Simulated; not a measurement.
`C[B-]1(F)OC=CC=[O+]1`, one more setting.

```yaml
crystal:
  periodic: [false, false, false]
  atoms:
    - {symbol: C, position_ang: [-0.232800, -1.852606, -1.182597]}
    - {symbol: B, position_ang: [0.447704, -0.710357, -0.331851]}
    - {symbol: F, position_ang: [1.798316, -0.822651, -0.100267]}
    - {symbol: O, position_ang: [0.252044, 0.661246, -1.008643]}
    - {symbol: C, position_ang: [0.135756, 1.720487, -0.320359]}
    - {symbol: C, position_ang: [-0.076673, 1.732971, 1.047589]}
    - {symbol: C, position_ang: [-0.303756, 0.510345, 1.656014]}
    - {symbol: O, position_ang: [-0.207933, -0.605272, 1.059801]}
    - {symbol: H, position_ang: [-1.304959, -1.690184, -1.321524]}
    - {symbol: H, position_ang: [0.226076, -1.917749, -2.172622]}
    - {symbol: H, position_ang: [-0.102394, -2.822392, -0.695291]}
    - {symbol: H, position_ang: [0.168432, 2.651536, -0.888568]}
    - {symbol: H, position_ang: [-0.184077, 2.658938, 1.590680]}
    - {symbol: H, position_ang: [-0.628736, 0.456489, 2.696336]}
basis:
  gaussian: {orbitals: def2-SVP}
hamiltonian: {xc: {name: wB97M-V}}
output: {forces: true}
```

```sh
$ dft run in.yaml --threads 4 --pin off --events-out ev --progress --plain --max-ram 11315MiB
```

Shortened log:

```
Functional definition: wB97M-V
1419 factors; integrals over basis functions are off by at most 1.5e-3 eV
352 factors; integrals over basis functions are off by at most 8.4e-6 eV
mean field evaluation 1: about -11716.9394 eV, gradient 5.5e1 eV
mean field evaluation 2: about -11718.7574 eV, gradient 5.1e1 eV
mean field evaluation 4: about -11723.0360 eV, gradient 2.6e0 eV
mean field evaluation 8: about -11723.2796 eV, gradient 1.7e-1 eV
mean field evaluation 16: about -11723.2797 eV, gradient 3.4e-4 eV
mean field -11723.27970026 eV, -430.8225826600 hartree, gradient 9.7e-6 eV, S^2 0.000000; 0 other end points of the search recorded, 0 dependent functions left out
reference -11723.27974505 eV, -430.8225843063 hartree; 30, 30 occupied and 112, 112 virtual orbitals, 1419 factors
Total energy: -11723.27974505 eV, -430.8225843063 hartree
Atom 0 at    -0.232800    -1.852606    -1.182597 Å, force     0.046241     0.112586     0.079179 eV/Å
Atom 1 at     0.447704    -0.710357    -0.331851 Å, force    -0.000723    -0.195807    -0.120135 eV/Å
Atom 2 at     1.798316    -0.822651    -0.100267 Å, force     0.181317     0.019142     0.052053 eV/Å
Atom 3 at     0.252044     0.661246    -1.008643 Å, force    -0.042365    -0.080804    -0.080357 eV/Å
Atom 4 at     0.135756     1.720487    -0.320359 Å, force     0.038134    -0.068714    -0.149461 eV/Å
Atom 5 at    -0.076673     1.732971     1.047589 Å, force     0.024503     0.143225     0.093189 eV/Å
Atom 6 at    -0.303756     0.510345     1.656014 Å, force     0.002309    -0.168358     0.013379 eV/Å
Atom 7 at    -0.207933    -0.605272     1.059801 Å, force    -0.049157    -0.099210    -0.050220 eV/Å
Atom 8 at    -1.304959    -1.690184    -1.321524 Å, force    -0.255944     0.047621    -0.027745 eV/Å
Atom 9 at     0.226076    -1.917749    -2.172622 Å, force     0.115829     0.000555    -0.231259 eV/Å
Atom 10 at    -0.102394    -2.822392    -0.695291 Å, force     0.035487    -0.220733     0.130121 eV/Å
Atom 11 at     0.168432     2.651536    -0.888568 Å, force     0.014974     0.254171    -0.151751 eV/Å
Atom 12 at    -0.184077     2.658938     1.590680 Å, force    -0.028419     0.269260     0.158545 eV/Å
Atom 13 at    -0.628736     0.456489     2.696336 Å, force    -0.082185    -0.012933     0.284463 eV/Å
Dipole moment:    -0.419526     0.793937     0.392835 e Å
```

Run time 9 s (4 threads of an Arm Neoverse V2 on a shared host); peak host memory 0.77 GiB.
